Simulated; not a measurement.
An input meant for In₉P₁₀H₂₈⁺, a nanocrystal cut from zinc blende InP (hydrogen-capped) (charge 1, singlet).

```yaml
crystal:
  periodic: [false, false, false]
  atoms:
    - {symbol: P, position_ang: [-3.565124, -0.696473, -2.328267]}
    - {symbol: P, position_ang: [-3.563901, 2.330364, 0.688817]}
    - {symbol: P, position_ang: [-0.694047, -3.567899, -2.324182]}
    - {symbol: P, position_ang: [-0.620330, -0.620152, 0.619967]}
    - {symbol: P, position_ang: [2.327996, -3.565815, 0.696957]}
    - {symbol: P, position_ang: [2.253125, -0.487382, -2.250596]}
    - {symbol: P, position_ang: [2.329720, -0.691017, 3.565699]}
    - {symbol: Xx, position_ang: [-0.484932, 2.250559, -2.255978]}
    - {symbol: P, position_ang: [2.248599, 2.253271, 0.486498]}
    - {symbol: P, position_ang: [-0.697653, 2.327481, 3.566399]}
    - {symbol: In, position_ang: [-3.105555, -3.109430, -3.426788]}
    - {symbol: In, position_ang: [-2.085726, 0.878331, -0.882254]}
    - {symbol: In, position_ang: [-3.114052, 3.418588, 3.107877]}
    - {symbol: In, position_ang: [0.515000, 0.508918, -3.981195]}
    - {symbol: In, position_ang: [0.880081, -2.088110, -0.877742]}
    - {symbol: In, position_ang: [0.877138, 0.879966, 2.088493]}
    - {symbol: In, position_ang: [3.422703, -3.107353, 3.111766]}
    - {symbol: In, position_ang: [3.976439, 0.510330, -0.506382]}
    - {symbol: In, position_ang: [0.504718, 3.977501, -0.510670]}
    - {symbol: H, position_ang: [-3.979822, 0.176520, -3.385350]}
    - {symbol: H, position_ang: [-4.820693, -0.755188, -1.641236]}
    - {symbol: H, position_ang: [-4.824379, 1.651356, 0.737595]}
    - {symbol: H, position_ang: [-3.966459, 3.393022, -0.183009]}
    - {symbol: H, position_ang: [-0.754180, -4.822220, -1.635004]}
    - {symbol: H, position_ang: [0.180188, -3.984917, -3.379286]}
    - {symbol: H, position_ang: [-1.447769, -1.445897, 1.446924]}
    - {symbol: H, position_ang: [1.643311, -4.822698, 0.752529]}
    - {symbol: H, position_ang: [3.387398, -3.977149, -0.174616]}
    - {symbol: H, position_ang: [2.997192, -1.468364, -2.990630]}
    - {symbol: H, position_ang: [1.649565, -0.741184, 4.825412]}
    - {symbol: H, position_ang: [3.391334, 0.181293, 3.969807]}
    - {symbol: H, position_ang: [-1.466295, 2.991805, -2.998396]}
    - {symbol: H, position_ang: [2.989489, 2.996550, 1.467450]}
    - {symbol: H, position_ang: [-0.751022, 1.643651, 4.823979]}
    - {symbol: H, position_ang: [0.172841, 3.388504, 3.976053]}
    - {symbol: H, position_ang: [-4.148811, -4.151947, -2.528904]}
    - {symbol: H, position_ang: [-2.761404, -2.768035, -5.076709]}
    - {symbol: H, position_ang: [-4.154417, 2.508511, 4.143006]}
    - {symbol: H, position_ang: [-2.780215, 5.072870, 2.777075]}
    - {symbol: H, position_ang: [-0.728599, -0.734529, -4.021837]}
    - {symbol: H, position_ang: [1.325639, 1.316298, -5.270896]}
    - {symbol: H, position_ang: [5.075602, -2.772188, 2.775465]}
    - {symbol: H, position_ang: [2.516772, -4.145408, 4.152822]}
    - {symbol: H, position_ang: [4.010171, -0.731968, 0.739115]}
    - {symbol: H, position_ang: [5.272183, 1.315707, -1.309605]}
    - {symbol: H, position_ang: [-0.741113, 4.008706, 0.731443]}
    - {symbol: H, position_ang: [1.309269, 5.275221, -1.311599]}
basis:
  gaussian: {orbitals: STO-3G}
total_charge: 1
hamiltonian: {xc: {name: B97}}
accuracy: high
scf: {omitted_lower_state_checks: [starts]}
output: {forces: true}
```

```sh
$ dft run in.yaml --threads 2 --pin off --events-out ev --progress --plain --max-ram 32768MiB --backend cuda --devices 0, --max-vram 18GiB
```

Shortened log:

```
Error: YAML parse error: error: line 11 column 16: `Xx` is not an element symbol (H … Og, case-exact)
 9 |     - {symbol: P, position_ang: [2.253125, -0.487382, -2.250596]}
10 |     - {symbol: P, position_ang: [2.329720, -0.691017, 3.565699]}
11 |     - {symbol: Xx, position_ang: [-0.484932, 2.250559, -2.255978]}
12 |     - {symbol: P, position_ang: [2.248599, 2.253271, 0.486498]}
13 |     - {symbol: P, position_ang: [-0.697653, 2.327481, 3.566399]}
```

In this input an element symbol is wrong. The input was rejected before any iteration.

The calculation behind this (47 atoms in its input) lasted 0.05 s of wall time on one NVIDIA H100 GPU, with 2 threads of AMD EPYC 7R13. The host and GPU were shared, so the time is rough. The program was a development build.
